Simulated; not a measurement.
Computed with an electronic-structure code on PBE0-D4/def2-TZVP structures; ΔE is electronic, products minus reactants. CBS: MP2 limit from def2 TZ/QZ plus the TZ coupled-cluster correction, frozen cores. DFT in def2-TZVPP. One conformer a species, not always the lowest.

Consider the formal exchange of groups at a B–N bond: `N=CNBCl` + `BC(=C)C` → `BBCl` + `C=C(C)NC=N`.

```csv
species,ωB97M-V energy (Eh)
`N=CNBCl`,-635.12455
`BC(=C)C`,-143.30304
`BBCl`,-511.65728
`C=C(C)NC=N`,-266.70311
```

Problem. Work out ΔE.

Solution. ΔE = (-511.65728) + (-266.70311) − (-635.12455) − (-143.30304) = 0.06720 Eh = +176.4 kJ/mol. CCSD(T)/CBS gives +177.9 kJ/mol.

Largest T1 diagnostic among the species: 0.013.

From PBE to PBE0 (25 % exact exchange), in def2-TZVPP and without D4, ΔE moves by +4.1 kJ/mol.

Wall-clock times of runs on species here: PBE0-D4/def2-TZVP vibrational analysis (3 runs), 34 s to 3 min each. They ran on 2 threads of Arm Neoverse V1 or Arm Neoverse V2. Shared hosts; development build.
